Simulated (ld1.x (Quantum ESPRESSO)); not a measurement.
# Pseudopotential generation for W (Z = 74): TM, revPBE, fully relativistic.

W, norm-conserving Troullier–Martins (Kleinman–Bylander form), made with ld1.x (Quantum ESPRESSO) 7.5 (revPBE, fully relativistic). Core [Xe], reference 4f14 5d5 6s1 6p0. Waves: 6s (bound): rc 2.80 bohr; 5d (bound): rc 2.80 bohr; 4f (bound): rc 0.65 bohr; 6p (bound, empty): rc 3.85 bohr. Local part: the p channel. Core correction: a·sin(br)/r model core, default radius (core density twice the valence density).

Open shells are filled in proportion to 2j + 1 (rel_dist='average').

What the tests gave:

```
Configuration tests : 7 of 7 tests not solved or not reliable; not counted: 4f13 5d5 6s2 6p0 (solver errors, printed error -3.5 eV); 4f13 5d5 6s1 6p0 (solver errors, printed error -3.4 eV); 4f14 5d3 6s2 6p0 (solver errors, printed error -181 meV); 4 more
```

A Bessel basis up to 400 Ry misses an occupied level by 0.82 Ry, so cutoffs and ghosts were not judged.

Generation and tests took about 4.1 s on one core of a shared server CPU.
